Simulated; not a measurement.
Results of a calculation; reference values are marked as such.
Species: Fr2+. Configuration: [Xe] 4f14 5d9.75 6s2 6p5 7p0.25 (fractional occupations, a model configuration).

Code: a radial shooting solver on a logarithmic mesh with Libxc functionals. Model: scalar-relativistic Kohn-Sham, exchange-only PBE, spin-polarised, spherical densities, finite nucleus; open shells are filled with parallel spins first (spin-orbit coupling, left out, can overturn this in heavy ions); Fermi nuclear charge, rms radius 5.6951 fm.

Energy parts (Ry):
part                    energy
total              -48483.1350
kinetic             55780.7875
electron-nucleus  -121643.7039
Hartree             18223.3074
exchange             -843.5260

Orbitals (lengths in bohr, moments of r in powers of bohr; <r^-3> diverges for s and p1/2; r(90%) holds 90 % of the orbital's charge):
| orbital | occ. | eigenvalue (Ry) | r(90%) | <r> | <1/r> | <r^-3> |
|---|---|---|---|---|---|---|
| 1s up | 1 | -7447.536 | 0.0273 | 0.01480 | 111.3 | - |
| 1s down | 1 | -7447.534 | 0.0273 | 0.01480 | 111.3 | - |
| 2s up | 1 | -1363.716 | 0.0970 | 0.06222 | 26.21 | - |
| 2s down | 1 | -1363.712 | 0.0970 | 0.06222 | 26.21 | - |
| 2p up | 3 | -1153.562 | 0.0934 | 0.05719 | 22.50 | 37590 |
| 2p down | 3 | -1153.558 | 0.0934 | 0.05719 | 22.50 | 37590 |
| 3s up | 1 | -337.4001 | 0.236 | 0.1605 | 9.697 | - |
| 3s down | 1 | -337.3975 | 0.236 | 0.1605 | 9.697 | - |
| 3p up | 3 | -278.1401 | 0.245 | 0.1635 | 8.639 | 8921 |
| 3p down | 3 | -278.1372 | 0.245 | 0.1635 | 8.639 | 8921 |
| 3d up | 5 | -222.1296 | 0.230 | 0.1484 | 8.065 | 1039 |
| 3d down | 5 | -222.1259 | 0.230 | 0.1484 | 8.065 | 1039 |
| 4s up | 1 | -82.61802 | 0.501 | 0.3503 | 4.207 | - |
| 4s down | 1 | -82.61294 | 0.501 | 0.3503 | 4.207 | - |
| 4p up | 3 | -63.21189 | 0.542 | 0.3751 | 3.747 | 2271 |
| 4p down | 3 | -63.20686 | 0.542 | 0.3751 | 3.747 | 2271 |
| 4d up | 5 | -42.14505 | 0.580 | 0.3914 | 3.380 | 237.8 |
| 4d down | 5 | -42.13926 | 0.580 | 0.3914 | 3.380 | 237.8 |
| 4f up | 7 | -19.27465 | 0.622 | 0.3971 | 3.019 | 51.10 |
| 4f down | 7 | -19.26809 | 0.621 | 0.3971 | 3.019 | 51.12 |
| 5s up | 1 | -17.60363 | 1.06 | 0.7495 | 1.842 | - |
| 5s down | 1 | -17.58191 | 1.06 | 0.7493 | 1.843 | - |
| 5p up | 3 | -11.86194 | 1.21 | 0.8464 | 1.591 | 486.7 |
| 5p down | 3 | -11.83799 | 1.21 | 0.8461 | 1.591 | 487.1 |
| 5d up | 5 | -5.52860 | 1.51 | 1.030 | 1.277 | 38.65 |
| 5d down | 4.75 | -5.49840 | 1.51 | 1.028 | 1.279 | 38.78 |
| 6s up | 1 | -3.29457 | 2.46 | 1.725 | 0.7537 | - |
| 6s down | 1 | -3.22999 | 2.46 | 1.722 | 0.7562 | - |
| 6p up | 3 | -2.02564 | 3.08 | 2.131 | 0.5995 | 69.54 |
| 6p down | 2 | -1.95660 | 3.10 | 2.138 | 0.5984 | 69.45 |
| 7p up | 0.25 | -0.67182 | 7.28 | 5.130 | 0.2454 | 11.91 |

The highest occupied level is 7p up at -9.141 eV. The spin density at the nucleus is -9.795 e/bohr^3 (1s -0.866, 2s -0.327, 3s 0.308, 4s 0.746, 5s -2.273, 6s -7.383). The density falls to 0.001 e/bohr^3 at r = 4.10 bohr. Summed over all electrons, <r^2> = 63.56 bohr^2, which gives a Langevin (diamagnetic) susceptibility term of -50.3 x 10^-6 cm^3/mol.

The run behind this took 0.29 s (wall time) on one thread (processor not recorded).
